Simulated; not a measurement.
Fe, 26 electrons, occupied as [Ar] 3d6 4s1 4f1 (not the ground configuration). All-electron calculation, non-relativistic Kohn-Sham, r2SCAN, spin-unpolarised, spherical densities, point nucleus; meta-GGA in the generalised Kohn-Sham scheme. Program: a radial shooting solver on a logarithmic mesh with Libxc functionals.

Local quantities along the radius. ELF = 1/(1 + alpha^2) is the electron localisation function; alpha = (tau - tau_W)/tau_unif compares the Pauli kinetic energy density with that of the uniform gas.

```
   r/bohr * ELF (the largest magnitude, 1, reaches the edge; | marks zero)
 0.004363 |                                                      *
 0.006056 |                                                      *
 0.008407 |                                                      *
  0.01167 |                                                      *
   0.0162 |                                                      *
  0.02231 |                                                      *
  0.03097 |                                                     *
  0.04299 |                                                   *
  0.05968 |                                     *
  0.08285 |                *
    0.115 |                   *
   0.1597 |                                      *
   0.2199 |                                            *
   0.3052 |                              *
   0.4237 |        *
   0.5882 |                              *
   0.8165 |                                          *
    1.134 |                                 *
    1.574 |            *
    2.167 |      *
    3.008 |           *
    4.176 |              *
    5.797 *
    8.047 *
    11.17 *
    15.51 *
    21.36 |*
    29.65 *
    41.15 *
```

On this mesh the ELF has minima near r = 0.097, 0.42, 2.2 bohr, which separate the shells, and maxima near 0.22 (0.83), 0.82 (0.78), 3.6 (0.29).

Timing: the calculation behind this needed 0.25 s on one thread (processor not recorded).
